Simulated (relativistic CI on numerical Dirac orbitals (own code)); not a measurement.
## Radial parameters of Cf XXXI

These numbers are calculated, not measured: Dirac-Coulomb-Breit CI, separate exchange-only KLI orbitals for each configuration, model QED (radiative potential, 1s self-energy scaled to tabulated hydrogen-like ionisation energies), unscaled Slater integrals (own radial code, finite nucleus).

Slater integrals F^k, G^k are unscaled and averaged over j, outside the closed core [Kr] 4d10 4f14; ζ comes from projecting the Hamiltonian with its Breit term on Σ l·s of the shell.

- 5s²5p⁵5d: ζ(5p) = 549130, F^2(5p,5d) = 162920, G^1(5p,5d) = 202070, G^3(5p,5d) = 129350, ζ(5d) = 57549 cm⁻¹; <r>(5p) = 0.6064, <r^2>(5p) = 0.4117, <r>(5d) = 0.659, <r^2>(5d) = 0.488 (bohr units).
- 5s5p⁶5d: G^2(5s,5d) = 149740, ζ(5d) = 57508 cm⁻¹; <r>(5s) = 0.5575, <r^2>(5s) = 0.3465, <r>(5d) = 0.6589, <r^2>(5d) = 0.4878 (bohr units).
- 5s²5p⁵5f: ζ(5p) = 550210, F^2(5p,5f) = 151650, G^2(5p,5f) = 140120, G^4(5p,5f) = 98045, ζ(5f) = 9695 cm⁻¹; <r>(5p) = 0.6063, <r^2>(5p) = 0.4116, <r>(5f) = 0.7074, <r^2>(5f) = 0.5672 (bohr units).

Averages of the first 10 configurations, taken without configuration mixing, which lowers the lowest level and can move excited configurations by several eV; other configurations of the list can lie among them:

```csv
Configuration,Parity,States,Average energy above the lowest level (eV)
5s²5p⁶,even,1,0.1
5s²5p⁵5d,odd,60,166.7
5s5p⁶5d,even,20,322.9
5s²5p⁵5f,even,84,330.5
5s²5p⁵5g,odd,108,473.4
5s5p⁶5f,odd,28,487.2
5s²5p⁵6s,odd,12,356.1
5s5p⁶5g,even,36,630.3
5s²5p⁵6p,even,36,423.4
5p⁶5d²,even,45,649.4
```

Timing: the run behind this took 1.9 s (wall time) on one thread of Intel Xeon Platinum 8375C (Ice Lake). The host was shared with other jobs.
